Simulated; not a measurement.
Basis sets compared for Nb(NHMe)4 (C4H16N4Nb). Charge 0, multiplicity 2. Geometry r2SCAN-D4/def2-SVP. The program on 4 threads of Arm Neoverse V2 on a shared host; times are rough, and most runs start from earlier orbitals.

Cartesian coordinates in Å:
```
Nb 0.000 0.000 0.000
N 1.557 -0.278 1.219
C 2.770 -1.039 0.976
H 1.455 -0.073 2.217
H 2.784 -2.018 1.496
H 2.871 -1.246 -0.103
H 3.680 -0.489 1.285
N -1.276 -1.537 -0.021
C -2.319 -1.858 0.936
H -1.081 -2.341 -0.625
H -2.052 -2.695 1.612
H -2.524 -0.981 1.573
H -3.274 -2.126 0.442
N 0.640 0.182 -1.883
C 1.841 0.838 -2.370
H -0.012 0.009 -2.653
H 1.644 1.824 -2.836
H 2.538 1.011 -1.532
H 2.382 0.223 -3.115
N -0.922 1.633 0.685
C -2.291 2.060 0.458
H -0.362 2.405 1.059
H -2.377 2.888 -0.274
H -2.885 1.217 0.064
H -2.787 2.393 1.391
```

In the def2 sets Nb takes a core potential; there is no spin–orbit coupling.

Binding counts from free atoms (Nb sextet, N quartet, C triplet, H doublet) in the same basis, without a counterpoise term.

```tsv
level	functions	energy (Eh)	HOMO (eV)	LUMO (eV)	binding per atom (eV)	wall time
PBE-D4/def2-SVP	223	-437.3879	-2.68	-1.30	4.04	7 s
PBE0-D4/def2-SVP	223	-437.3918	-4.21	-0.24	3.95	14 s
```

(1) Estimate the rows for PBE-D4/def2-TZVP, PBE0-D4/def2-TZVP.

## Answers

(1) 
```tsv
level	functions	energy (Eh)	HOMO (eV)	LUMO (eV)	binding per atom (eV)	wall time
PBE-D4/def2-TZVP	384	-437.8269	-2.84	-1.48	4.01	13 s
PBE0-D4/def2-TZVP	384	-437.8218	-4.33	-0.40	3.91	28 s
```
